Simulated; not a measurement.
Calculated with an electronic-structure code (gas phase, PBE0-D4/def2-TZVP geometries, no zero-point term in ΔE). CCSD(T)/CBS adds triple-zeta CCSD(T) − MP2 to the extrapolated MP2 energy (def2 sets, frozen cores). For Ge outer-core shells are correlated without core-valence functions, which leaves a few kJ/mol of doubt a bond. Scalar relativity is left out up to krypton. Each species was taken in one conformer, which may not be the lowest.

`[CH3][GeH2][C](=N)F` → `[GeH2]` + `CC(=N)F`  (germylene formation by 1,1-elimination)

```tsv
species	MP2/CBS(def2) energy (Eh)
`[CH3][GeH2][C](=N)F`	-2310.23157
`[GeH2]`	-2077.22296
`CC(=N)F`	-232.94074
```

Work out ΔE.

ΔE = (-2077.22296) + (-232.94074) − (-2310.23157) = 0.06787 Eh = +178.2 kJ/mol. CCSD(T)/CBS gives +160.7 kJ/mol.

Largest T1 diagnostic among the species: 0.013.

From BLYP to BHLYP (50 % exact exchange), in def2-TZVPP and without D4, ΔE moves by +15.9 kJ/mol. Leaving LDA and LC-ωPBE aside and taking each functional with its dispersion term where it has one, the values, not all of them listed here, spread over 38.3 kJ/mol, from BLYP-D4 to PBE-QIDH. LDA lies +34.3 kJ/mol from PBE without D4.

Wall-clock times of runs on species here (3 to 11 atoms): BLYP-D4/def2-TZVPP single point (3 runs), 0.45 to 1.9 s each; PBE0-D4/def2-TZVP vibrational analysis (3 runs), 3 s to 2.9 min each. They ran on 2 to 4 threads of Arm Neoverse V1 or Arm Neoverse V2 (where recorded). Some hosts were shared, so the times are rough. The program was a development build.
